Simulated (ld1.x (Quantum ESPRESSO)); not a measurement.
**Building the TM potential for mendelevium (PBE, scalar-relativistic).**

mendelevium (Md), norm-conserving Troullier–Martins (Kleinman–Bylander form), made with ld1.x (Quantum ESPRESSO) 7.5 (PBE, scalar-relativistic). Core [Xe] 4f14 5d10, reference 5f13 6s2 6p6 6d0 7s1.75 7p0.25. Waves: 6p (bound): rc 1.70 bohr; 6d (bound, empty): rc 3.20 bohr; 5f (bound): rc 1.40 bohr; 6s (bound): rc 1.40 bohr. Local part: the s channel. Core correction: a·sin(br)/r model core inside 1.05 bohr.

Occupied shells without a wave of their own: 7p, 7s. They enter only through the test configuration that unscreens the potential, and ld1.x also counts them in the model core charge.

Poles of the logarithmic derivatives, all-electron (AE) and pseudo (PS). s: poles at -4.6, 0.8 (AE) and -4.6, 0.7 (PS) Ry. p: poles at -1.9, 2.1 (AE) and -1.9, 2.1 (PS) Ry. d: poles at 0.5, 4.2 (AE) and 0.5, 4.1 (PS) Ry. f: poles at -0.4, 2.7 (AE) and -0.4, 2.7 (PS) Ry. Test radius 3.50 bohr.

* Cutoffs needed: 160 Ry and 260 Ry (the cutoffs (Ry, on a coarse ladder) from which the occupation-weighted sum of valence levels, in a spherical-Bessel basis at the reference potential, stays within 10 and 1 mRy of its value at 400 Ry)
* Ghost test: no extra level below or beside the all-electron valence levels (p, d, f, s tested) (spherical-Bessel basis up to 400 Ry, 20 bohr box)
* Largest excitation error: -1288 meV (all-electron minus pseudo) for 5f11 6s2 6p6 6d0 7s0 7p0, out of 7 test configurations

ld1.x takes every shell without a wave as core, so the model core holds the 7p, 7s electrons as well and exchange and correlation see them twice. This cancels in the reference configuration, but the file is broken for other ones, and its errors say nothing about a proper core correction.

Time and hardware: the run behind this took 2.7 s (wall time) on one thread (processor not recorded).
